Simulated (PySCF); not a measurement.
H4S2Si, SMILES S[SiH2]S. Atoms are numbered in the order given.

```xyz
7

Si     0.0000     0.0000    -0.7886
S     -1.7956    -0.0521     0.3797
S      1.7956     0.0521     0.3797
H     -0.1006    -1.2126    -1.6254
H      0.1006     1.2126    -1.6254
H     -1.5167     1.0668     1.0712
H      1.5167    -1.0668     1.0712
```

Coordinates come from a B3LYP-D3(BJ)/def2-TZVP optimisation. One conformer was computed; it need not be the lowest.

Computed with CAM-B3LYP/def2-TZVPD (PySCF).

Mulliken values depend strongly on the basis, most of all with diffuse functions as here. ESP charges are fitted to the potential on shells at 1.4 to 2.0 van der Waals radii. Atomic charges (e):

| atom | ESP fit | IAO | meta-Löwdin | Mulliken |
|---|---|---|---|---|
| Si1 | 0.15 | 0.68 | … | 0.52 |
| S2 | -0.26 | -0.31 | … | -0.32 |
| S3 | -0.26 | -0.31 | … | -0.32 |
| H4 | 0.01 | -0.13 | … | -0.09 |
| H5 | 0.01 | -0.13 | … | -0.09 |
| H6 | 0.18 | 0.10 | … | 0.15 |
| H7 | 0.18 | 0.10 | … | 0.15 |

Problem. Some entries are withheld; supply them. (The exact figures need the calculation; the answer reports its results.)

Solution. 
- Si1, meta-Löwdin: 0.58
- S2, meta-Löwdin: -0.29
- S3, meta-Löwdin: -0.29
- H4, meta-Löwdin: -0.10
- H5, meta-Löwdin: -0.10
- H6, meta-Löwdin: 0.10
- H7, meta-Löwdin: 0.10
